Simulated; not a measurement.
Reactions of C₂H₆F₂Se₂Ti (`C[Se][Ti]([F])([F])[Se]C`).

Program: an electronic-structure code. Geometries: PBE0-D4/def2-TZVP. ΔE: electronic, gas phase. CCSD(T)/CBS is the MP2 limit (def2-TZVPP, def2-QZVPP) plus CCSD(T) − MP2 in def2-TZVPP, frozen cores. This one scheme is used for every species. Functionals use def2-TZVPP. B3LYP here is the variant with VWN-RPA as its local correlation; programs differ in this. Elements past krypton have def2 core potentials. For As, Ge, In, Se, Ti outer-core shells are correlated without core-valence functions, which leaves a few kJ/mol of doubt a bond. Scalar relativity is left out up to krypton. One conformer a species, not always the lowest.

| reaction | CCSD(T)/CBS(def2) (kJ/mol) |
| --- | --- |
| `C[Se][Ti]([F])([F])[Se]C` + `[OH][Ti]([OH])([F])[Cl]` → `C[Se][Ti]([OH])([F])[Cl]` + `C[Se][Ti]([OH])([F])[F]` | -1 |
| `C[Se][Ti]([F])([F])[Se]C` + `OBF` → `C[Se]BF` + `C[Se][Ti]([OH])([F])[F]` | ? |
| `C[Se][Ti]([F])([F])[Se]C` + `OCC=S` → `C[Se]CC=S` + `C[Se][Ti]([OH])([F])[F]` | -70 |
| `C[Se][Ti]([F])([F])[Se]C` + `O[BH][AlH2]` → `C[Se][BH][AlH2]` + `C[Se][Ti]([OH])([F])[F]` | ? |
| `C[Se][Ti]([F])([F])[Se]C` + `O[AsH2]` → `C[Se][AsH2]` + `C[Se][Ti]([OH])([F])[F]` | ? |
| `C[Se][Ti]([F])([F])[Se]C` + `C#CO` → `C#C[Se]C` + `C[Se][Ti]([OH])([F])[F]` | -88 |
| `C[Se][Ti]([F])([F])[Se]C` + `OBCl` → `C[Se]BCl` + `C[Se][Ti]([OH])([F])[F]` | 44 |
| `C[Se][Ti]([F])([F])[Se]C` + `[OH][GeH3]` → `C[Se][GeH3]` + `C[Se][Ti]([OH])([F])[F]` | -54 |
| `C[Se][Ti]([F])([F])[Se]C` + H₂O → `C[Se][Ti]([OH])([F])[F]` + `C[SeH]` | -12 |
| `C[Se][Ti]([F])([F])[Se]C` + `[OH][InH][Cl]` → `C[Se][InH][Cl]` + `C[Se][Ti]([OH])([F])[F]` | -95 |

**Question.** Fill in the missing values. (Estimate.)

**Answer.** The calculation gave: `C[Se][Ti]([F])([F])[Se]C` + `OBF` → `C[Se]BF` + `C[Se][Ti]([OH])([F])[F]`: +59.5 kJ/mol; `C[Se][Ti]([F])([F])[Se]C` + `O[BH][AlH2]` → `C[Se][BH][AlH2]` + `C[Se][Ti]([OH])([F])[F]`: +0.3 kJ/mol; `C[Se][Ti]([F])([F])[Se]C` + `O[AsH2]` → `C[Se][AsH2]` + `C[Se][Ti]([OH])([F])[F]`: -86.8 kJ/mol.

Largest T1 diagnostic: 0.024, for `[OH][Ti]([OH])([F])[Cl]`.

Wall times of runs on species here (3 to 13 atoms): PBE0-D4/def2-TZVPP single point (22 runs), 0.2 to 4.8 s each on 2 to 4 threads, plus one NVIDIA H100 GPU for 3 of the runs; PBE0-D4/def2-TZVP vibrational analysis (18 runs), 0.8 s to 2.7 min each on 2 to 4 threads, plus one NVIDIA H100 GPU for one of the runs. They ran on various AMD EPYC, Arm Neoverse and Intel Xeon processors (where recorded). Some hosts and some GPUs were shared, so the times are rough. The program was a development build.
